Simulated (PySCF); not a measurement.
Species: 3-methylbenzaldehyde, C₈H₈O.
SMILES with atom numbers: `[CH3:1][c:2]1[cH:3][cH:4][cH:5][c:6]([CH:7]=[O:8])[cH:9]1` (hydrogens: H10, H11, H12 on C1; H13 on C3; H14 on C4; H15 on C5; H16 on C7; H17 on C9)

The same species was optimised twice, with GFN2-xTB and with PBE0-D3(BJ)/def2-SVP (PySCF), and the same property calculations (PySCF, gas phase) were run on both structures.

```tsv
coordinate	GFN2-xTB	PBE0-D3(BJ)/def2-SVP	change
C6–C7 (Å)	1.466	1.479	+0.013
C2–C9 (Å)	1.386	1.398	+0.012
C3–C4 (Å)	1.385	1.397	+0.012
C2–C3 (Å)	1.392	1.401	+0.009
C4–C5 (Å)	1.381	1.389	+0.008
C5–C6 (Å)	1.395	1.400	+0.005
C6–C9 (Å)	1.394	1.398	+0.004
C1–C2 (Å)	1.498	1.502	+0.004
C7=O8 (Å)	1.205	1.205	0.000
C3–C2–C9 (°)	118.6	117.7	-0.9
C6–C7–O8 (°)	125.5	124.7	-0.8
C1–C2–C3 (°)	120.5	121.1	+0.6
C7–C6–C9 (°)	120.3	119.7	-0.6
C4–C5–C6 (°)	119.7	119.2	-0.5
C5–C6–C9 (°)	119.7	120.2	+0.5
C2–C3–C4 (°)	121.1	121.5	+0.4
C2–C9–C6 (°)	120.8	121.2	+0.4
C5–C6–C7–O8 (°)	0	0	0
```

Rotational constants: A = 3634, B = 1137, C = 870.9 MHz (GFN2-xTB) against A = 3581, B = 1128, C = 862.3 MHz (PBE0-D3(BJ)/def2-SVP).

On the GFN2-xTB structure: lowest singlet, TDDFT (eV) 3.71 [PBE0/def2-SVPD]; isotropic polarisability (au) 96.7 [PBE0/def2-SVPD]; HOMO (eV) -7.46 [PBE0/def2-SVPD]; LUMO (eV) -1.91 [PBE0/def2-SVPD]; dipole (D) 3.98 [PBE0/def2-SVPD].

Problem. What do these properties become on the PBE0-D3(BJ)/def2-SVP structure?

Solution. 
```csv
property,level,on GFN2-xTB,on PBE0-D3(BJ)/def2-SVP,change
"lowest singlet, TDDFT (eV)",PBE0/def2-SVPD,3.71,3.74,+0.03
isotropic polarisability (au),PBE0/def2-SVPD,96.7,98.2,+1.5
HOMO (eV),PBE0/def2-SVPD,-7.46,-7.44,+0.02
LUMO (eV),PBE0/def2-SVPD,-1.91,-1.90,+0.01
dipole (D),PBE0/def2-SVPD,3.98,3.93,-0.05
"energy, GFN2-xTB geometry as zero (kcal/mol)",PBE0/def2-SVPD,0.0,-0.8,-0.8
```

The heavy atoms differ by 0.013 Å rms after alignment. Among bonds between heavy atoms C2–C9, C3–C4 and C6–C7 change most and about equally (+0.012 to +0.013 Å). Changes are differences of the printed values. Neither structure is proved a minimum here.

Shape of the structure used: `[CH3:1][c:2]1[cH:3][cH:4][cH:5][c:6]([CH:7]=[O:8])[cH:9]1`: C5–C6–C7–O8 0°.

Wall times with 17 atoms in the input: PBE0-D3(BJ)/def2-SVP geometry optimisation, 2.7 min; TDDFT PBE0/def2-SVPD (2 runs), 2.4 to 3.8 min each. They ran on one thread of Intel Xeon at 2.5 GHz (where recorded). The times give a sense of scale, and aren't a controlled comparison. Some hosts were shared with other jobs.
